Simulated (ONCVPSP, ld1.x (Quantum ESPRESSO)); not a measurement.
## Hardness and transferability of assorted potentials

Generated with ld1.x 7.5 (TM, RRKJ, ultrasoft, PAW), atompaw 4.2 or ONCVPSP 4.0.1. The cutoff is in Ry: for ld1.x and atompaw files where the sum of valence levels is converged to 10 mRy in a Bessel basis, for ONCV files where the hardest occupied wave has 1 mHa per electron of residual kinetic energy. The error is the largest all-electron minus pseudo excitation energy over each file’s own four to seven test configurations (ionisations up to +4, promotions, holes and added fractions of an electron), all of which were solved. The labels leave out finer settings (local radius, basis sizes, second energies), which also bear on the numbers. Spin-polarised tests are not counted. The rows are a selection from randomly drawn settings: files with unsolved tests, undetermined cutoffs or missed reference levels are left out.

A true bound ghost makes a file unfit for plane-wave use even where its test errors are small: the radial tests pick states by their node count and pass the ghost by.

```csv
element,potential,cutoff (Ry),largest error (meV),bound ghosts
O,"ONCV, BLYP, scalar-relativistic, rc 0.80/2.15 (sp), local smoothed, core correction yes, reference 2s2 2p4, qcut 6.4/7.2, projectors 1/3",296,+3102,p
Mg,"ONCV, LDA (Perdew-Wang 92), scalar-relativistic, rc 1.00/0.60/0.90 (spd), local smoothed, core correction yes, reference 2s2 2p6 3s2, qcut 14.4/15.9/10.3, projectors 2/2/3",748,-23,d
Cl,"ultrasoft, PBE, scalar-relativistic, rc 1.25/1.45/1.30 (spd), local d, core correction yes, reference 3s2 3p4",30,-24,none
Ni,"ONCV, LDA (Perdew-Wang 92), scalar-relativistic, rc 1.05/1.15/0.90 (spd), local smoothed, core correction no, reference 3s2 3p6 3d9 4s1, qcut 8.7/14.1/18.6, projectors 2/2/1",240,+2.9,none
Ga,"ONCV, PBE, scalar-relativistic, rc 1.60/1.85/0.85 (spd), local smoothed, core correction yes, reference 3d10 4s1.75 4p1.25, qcut 3.6/3.9/16.2, projectors 2/2/2",234,-16,s
Mo,"ONCV, PBE, scalar-relativistic, rc 1.90/1.20/2.15 (spd), local smoothed, core correction yes, reference 4s2 4p6 4d4 5s2, qcut 6.4/7.1/6.7, projectors 3/2/2",84,-62,none
In,"TM, PBE, scalar-relativistic, rc 1.95/2.20 (sp), local smoothed, core correction no, reference 5s2 5p0",12,+239,d
```

Problem. Fill in the row for Fm: ONCV, PBEsol, scalar-relativistic, rc 1.85/2.25/1.70/1.50 (spdf), local smoothed, core correction yes, reference 5f12 6s2 6p6 7s1.5, qcut 5.5/5.5/5.4/12.2, projectors 2/3/3/3.

Solution. cutoff 113 Ry, largest error -12 meV, bound ghosts: d.

Run times: 8 timed runs behind this needed 2.6 to 17 s of wall time each (median 4.2 s), on one thread (processor not recorded).
